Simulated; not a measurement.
Results of a calculation; reference values are marked as such.
Task: All-electron atom: neutral americium in [Rn] 5f4.5 7s2 7p2.5 (fractional occupations, a model configuration). Level of theory: Dirac Kohn-Sham, PBE, spin-unpolarised, spherical densities, finite nucleus; open shells are shared between the two j in proportion to 2j + 1; Fermi nuclear charge, rms radius 5.9048 fm (a radial shooting solver on a logarithmic mesh with Libxc functionals). Some entries of the table are withheld. Estimate them.

| orbital | occ. | eigenvalue (eV) | <r> (bohr) |
|---|---|---|---|
| 1s1/2 | 2 | -125095.6 | 0.01302 |
| 2s1/2 | 2 | -23667.69 | 0.05380 |
| 2p1/2 | 2 | -22876.90 | 0.04333 |
| 2p3/2 | 4 | -18382.99 | 0.05398 |
| 3s1/2 | 2 | -6050.348 | 0.1402 |
| 3p1/2 | 2 | -5683.486 | 0.1314 |
| 3p3/2 | 4 | -4639.345 | 0.1505 |
| 3d3/2 | 4 | -4054.005 | 0.1295 |
| 3d5/2 | 6 | -3846.000 | 0.1351 |
| 4s1/2 | 2 | -1583.911 | 0.3039 |
| 4p1/2 | 2 | -1415.623 | 0.3015 |
| 4p3/2 | 4 | -1138.951 | 0.3387 |
| 4d3/2 | 4 | -870.1363 | 0.3341 |
| 4d5/2 | 6 | -819.7774 | 0.3451 |
| 4f5/2 | 6 | -466.0456 | 0.3313 |
| 4f7/2 | 8 | -452.5559 | 0.3366 |
| 5s1/2 | 2 | -370.2504 | 0.6265 |
| 5p1/2 | 2 | -303.0062 | (1) |
| 5p3/2 | 4 | -234.7248 | (2) |
| 5d3/2 | 4 | -135.5078 | 0.8038 |
| 5d5/2 | 6 | -125.2320 | 0.8307 |
| 6s1/2 | 2 | -65.2485 | 1.349 |
| 6p1/2 | 2 | -44.6358 | 1.485 |
| 6p3/2 | 4 | -32.3290 | 1.699 |
| 5f5/2 | 1.92857 | (3) | 1.169 |
| 5f7/2 | 2.57143 | (4) | 1.196 |
| 7s1/2 | 2 | -8.2518 | 3.332 |
| 7p1/2 | 0.833333 | (5) | (6) |
| 7p3/2 | 1.66667 | (7) | (8) |

Result: 
(1) 5p1/2 <r> (bohr): 0.6486
(2) 5p3/2 <r> (bohr): 0.7271
(3) 5f5/2 eigenvalue (eV): -19.0153
(4) 5f7/2 eigenvalue (eV): -17.6105
(5) 7p1/2 eigenvalue (eV): -4.1806
(6) 7p1/2 <r> (bohr): 4.075
(7) 7p3/2 eigenvalue (eV): -2.8757
(8) 7p3/2 <r> (bohr): 4.736

The calculation behind this took 0.19 s of wall time on one thread (processor not recorded).
